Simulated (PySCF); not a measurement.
# 17O chemical shifts

PySCF 2.14 calculation with geometry from GFN2-xTB and shieldings: GIAO PBE0/pcSseg-1; non-relativistic Hamiltonian, in vacuum, single conformer, fast rotation and ring inversion assumed for equivalent nuclei.

Shieldings were converted by a linear fit to measured shifts: 17O: δ = 266.70 − 0.911σ (rms 10.7 ppm, 155 shifts, 12.2 ppm with the 3 outliers that the fit left out vs liquid water, solution or neat liquid). A few per cent of atoms miss by over 2 rms, more outside the fitted compound classes.

Problem. Give the 17O shifts of `O=COCC(F)(F)F`, `CCC(CC)OC(C)=O`, `O=C(O)c1cc2ccccc2s1`.

Solution. 
| compound | environment | δ (ppm) |
| --- | --- | --- |
| [O:1]=[CH:2][O:3][CH2:4][C:5]([F:6])([F:7])[F:8] | O1: ester carbonyl oxygen | 359.8 |
| [O:1]=[CH:2][O:3][CH2:4][C:5]([F:6])([F:7])[F:8] | O3: ester alkoxy oxygen | 136.4 |
| [CH3:1][CH2:2][CH:3]([CH2:4][CH3:5])[O:6][C:7]([CH3:8])=[O:9] | O9: ester carbonyl oxygen | 362.4 |
| [CH3:1][CH2:2][CH:3]([CH2:4][CH3:5])[O:6][C:7]([CH3:8])=[O:9] | O6: ester alkoxy oxygen | 167.1 |
| [O:1]=[C:2]([OH:3])[c:4]1[cH:5][c:6]2[cH:7][cH:8][cH:9][cH:10][c:11]2[s:12]1 | O1: carbonyl oxygen | 337.4 |
| [O:1]=[C:2]([OH:3])[c:4]1[cH:5][c:6]2[cH:7][cH:8][cH:9][cH:10][c:11]2[s:12]1 | O3: acid hydroxyl oxygen | 147.2 |

Problem. Order these by 17O shift, lowest first.
A. N#CC1=N[SiH2]C(=O)C1
B. Clc1cccc2cnoc12
C. CCCC(C)(C)C(=O)F
D. COc1csnn1
E. Clc1cc2ccoc2cn1

Solution. D (40.8 ppm, ether oxygen), E (192.1 ppm, aromatic ring oxygen), B (288.7 ppm, aromatic ring oxygen), C (377.1 ppm, carbonyl oxygen), A (777.7 ppm, carbonyl oxygen).

In solution the two oxygens of a carboxylic acid give one averaged line by proton exchange, and hydrogen bonding shields acid and N–H amide carbonyl oxygens by tens of ppm; neither is in these numbers.

Timing: 8 timed runs behind this (PBE0/pcSseg-1 NMR shielding; inputs of 11 to 23 atoms) took 13 to 66 s of wall time each (median 30 s), on one thread of Arm Neoverse V2 or Intel Xeon 6975P-C (where recorded). Some hosts were shared, so the times are rough.
